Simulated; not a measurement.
Consider the formal exchange of groups at the Si–O bond: `C[SiH](O)O[SiH3]` + `BO` → `C[SiH](O)BO` + `O[SiH3]`.

Calculated with an electronic-structure code (gas phase, PBE0-D4/def2-TZVP geometries, no zero-point term in ΔE). CBS: MP2 limit from def2 TZ/QZ plus the TZ coupled-cluster correction, frozen cores. This one scheme is used for every species. DFT in def2-TZVPP. B3LYP here is the variant with VWN-RPA as its local correlation; programs differ in this. One conformer a species, not always the lowest.

```tsv
level	ΔE (eV)
B3LYP-D4	1.77
ωB97M-V	1.78
B3LYP	1.72
SCS-MP2/def2-TZVPP	1.84
CCSD(T)/def2-TZVPP	1.76
HF/def2-QZVPP	2.00
HF/CBS(def2)	2.01
MP2/CBS(def2)	1.83
```

**Question.** What does CCSD(T)/CBS give? (An estimate is asked.)

**Answer.** The calculation gave: +1.76 eV. The listed levels differ from it by 0.01, 0.02, -0.04, 0.08, 0.00, 0.24, 0.25, 0.07 eV.

Largest T1 diagnostic among the species: 0.014.

The D4 term adds +0.05 eV with B3LYP and +0.03 eV with PBE0; it sums over pairs of atoms, weighted by their polarisabilities, and B3LYP, whose exchange is more repulsive, gets the larger term. In def2-TZVPP, CCSD(T) changes the Hartree–Fock value by −0.23 eV (the triples alone add −0.03 eV) and MP2 changes it by −0.15 eV. From PBE to PBE0 (25 % exact exchange), in def2-TZVPP and without D4, ΔE moves by +0.10 eV.

CCSD(T)/CBS has its own doubt, a few kJ/mol and more with outer-core shells, so smaller differences from it don't rank the levels.

Wall times of runs on species here (5 to 13 atoms): PBE0-D4/def2-TZVPP single point (4 runs), 0.65 to 3 s each on 2 to 4 threads, plus one NVIDIA H100 GPU for one of the runs; CCSD(T)/def2-QZVPP single point, 37 s on 2 threads. They ran on AMD EPYC 7R13 or Arm Neoverse V2 (where recorded). Some hosts and some GPUs were shared, so the times are rough. The program was a development build.
